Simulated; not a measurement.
Two members of one family (Series AlH2X), computed with an electronic-structure code in the gas phase. A negative affinity means that the extra electron isn't bound at that geometry and level; within about 0.2 eV of zero the sign isn't settled. Binding counts from free atoms in the multiplicity of their measured ground term, without zero-point energy. A dash marks a value that wasn't run or was left out as unsound. The structures are stationary points that may keep the symmetry of their start. Remarks come from the PBE and PBE0 runs and from stability tests at other levels; not every state was tested. A HOMO above zero means that the electron is unbound at that level and held by the basis, or that self-interaction error raises the level; the energy of removing that electron tells which. HOMO above LUMO (over both spins in singlets and doublets, within one spin in higher multiplets; at PBE or PBE0), or a gap under 0.15 eV within one spin, warns that the state may not be the lowest or that an electron is smeared out.

First: AlH2(iPr) (singlet, charge 0, r2SCAN-D4/def2-SVP geometry).

```xyz
13

Al    0.331   -0.525    1.806
H    -0.868   -0.593    2.856
H     1.834   -0.671    2.322
C    -0.054   -0.341   -0.122
C     1.123    0.196   -0.949
C    -1.354    0.418   -0.427
H    -0.216   -1.400   -0.430
H     2.048   -0.379   -0.785
H     1.347    1.248   -0.700
H     0.904    0.168   -2.033
H    -1.597    0.390   -1.505
H    -2.220    0.005    0.117
H    -1.276    1.485   -0.150
```

```tsv
level	HOMO (eV)	LUMO (eV)	gap (eV)	vertical IE (eV)	vertical EA (eV)	vertical triplet (eV)	binding per atom (eV)
r2SCAN-D4/def2-TZVP	-6.21	-1.80	4.41	9.02	–	3.90	3.67
r2SCAN-D4/def2-TZVPD	-6.21	-1.80	4.40	–	0.10	–	3.67
PBE0-D4/def2-TZVP	-7.19	-1.37	5.81	9.18	–	4.12	3.67
PBE0-D4/def2-TZVPD	-7.19	-1.39	5.80	–	0.02	–	3.67
ωB97M-V/def2-TZVP	-9.39	0.17	9.56	–	–	–	3.67
```

Remarks: HOMO above zero (-1 doublet), gap within one spin near zero at PBE or PBE0 (triplet).

Second: AlH2(nPr) (singlet, charge 0, r2SCAN-D4/def2-SVP geometry).

Cartesian coordinates in Å:
```
Al 0.069 2.393 -0.248
H 0.905 3.046 -1.438
H -1.141 3.222 0.380
C 0.466 0.573 0.383
C -0.383 -0.511 -0.315
C -0.079 -1.925 0.177
H 0.295 0.508 1.476
H 1.538 0.342 0.230
H -0.223 -0.472 -1.409
H -1.460 -0.304 -0.165
H -0.270 -2.012 1.259
H -0.697 -2.680 -0.338
H 0.980 -2.180 0.007
```

Task: Estimate how these quantities change from the first to the second (second minus first).

Result: 
```
               level  Δ HOMO (eV)  Δ LUMO (eV)  Δ gap (eV)  Δ vertical IE (eV)  Δ vertical EA (eV)  Δ vertical triplet (eV)  Δ binding per atom (eV)
 r2SCAN-D4/def2-TZVP        -0.35         0.02        0.37                0.36                   –                     0.33                     0.01
r2SCAN-D4/def2-TZVPD        -0.35         0.02        0.37                   –               -0.03                        –                     0.01
   PBE0-D4/def2-TZVP        -0.36         0.02        0.38                0.36                   –                     0.32                     0.01
  PBE0-D4/def2-TZVPD        -0.36         0.02        0.37                   –               -0.03                        –                     0.01
   ωB97M-V/def2-TZVP        -0.37         0.03        0.40                   –                   –                        –                     0.01
```

Remarks: gap within one spin near zero at PBE or PBE0 (+1 doublet), HOMO above zero (-1 doublet), gap within one spin near zero at PBE or PBE0 (triplet), HOMO above LUMO (triplet).

Wall-clock times with 13 atoms in the input: PBE0-D4/def2-TZVP single point (6 runs), 1 to 4.8 s each; r2SCAN-D4/def2-TZVP single point (6 runs), 1.3 to 4.7 s each; PBE0-D4/def2-TZVPD single point (4 runs), 1.5 to 6 s each; r2SCAN-D4/def2-TZVPD single point (4 runs), 1.9 to 6.5 s each; wB97M-V/def2-TZVP single point (2 runs), 2.7 to 4.8 s each; r2SCAN-D4/def2-SVP relaxation (2 runs), 7 to 7.5 s each. They ran on 4 threads of Intel Xeon 6975P-C or Intel Xeon Platinum 8259CL. Launch command: `dft run in.yaml --threads 4 --pin off --events-out ev --progress --plain --max-ram 3916MiB`. This isn't a like-for-like benchmark. The hosts were shared, so the times are rough. The program was a development build.
